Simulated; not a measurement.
Au4+, configuration [Xe] 4f14 5d5 6s2 (not the ground configuration). Method: scalar-relativistic Kohn-Sham, LDA (Slater exchange, Perdew-Wang correlation), spin-polarised, spherical densities, point nucleus; open shells are filled with parallel spins first (spin-orbit coupling, left out, can overturn this in heavy ions); computed with a radial shooting solver on a logarithmic mesh with Libxc functionals.

Local quantities along the radius. ELF = 1/(1 + alpha^2) is the electron localisation function; alpha = (tau - tau_W)/tau_unif compares the Pauli kinetic energy density with that of the uniform gas (summed over spins). tau is taken from the large components.

```
   r/bohr * ELF (the largest magnitude, 0.999, reaches the edge; | marks zero)
 0.001527 |                                                      *
 0.001777 |                                                      *
 0.002053 |                                                      *
 0.002371 |                                                      *
  0.00276 |                                                      *
 0.003187 |                                                      *
 0.003681 |                                                      *
 0.004285 |                                                      *
 0.004949 |                                                      *
 0.005715 |                                                      *
 0.006653 |                                                     *
 0.007684 |                                                     *
 0.008945 |                                                    *
  0.01033 |                                                   *
  0.01193 |                                                *
  0.01389 |                                          *
  0.01604 |                                  *
  0.01853 |                         *
  0.02157 |                   *
  0.02491 |                 *
  0.02876 |                    *
  0.03349 |                          *
  0.03867 |                                  *
  0.04502 |                                       *
  0.05199 |                                        *
  0.06005 |                                     *
   0.0699 |                              *
  0.08073 |                     *
  0.09324 |                  *
   0.1085 |                      *
   0.1254 |                               *
   0.1459 |                                     *
   0.1685 |                                      *
   0.1946 |                               *
   0.2266 |                  *
   0.2617 |               *
   0.3022 |                      *
   0.3518 |                                  *
   0.4063 |                                      *
   0.4692 |                                    *
   0.5463 |                             *
   0.6309 |                    *
   0.7345 |                  *
   0.8482 |                        *
   0.9796 |                                *
     1.14 |                                  *
    1.317 |                              *
    1.521 |                        *
    1.771 |                     *
    2.045 |                     *
    2.362 |                        *
    2.749 |                          *
    3.175 |                         *
    3.696 |                   *
    4.269 |          *
     4.93 |   *
    5.739 |*
```

On this mesh the ELF has minima near r = 0.025, 0.093, 0.26, 0.73, 1.8 bohr, which separate the shells, and maxima near 0.052 (0.74), 0.17 (0.71), 0.41 (0.71), 1.1 (0.63), 2.7 (0.48).

Run time: the run behind this took 0.34 s (wall time) on one thread (processor not recorded).
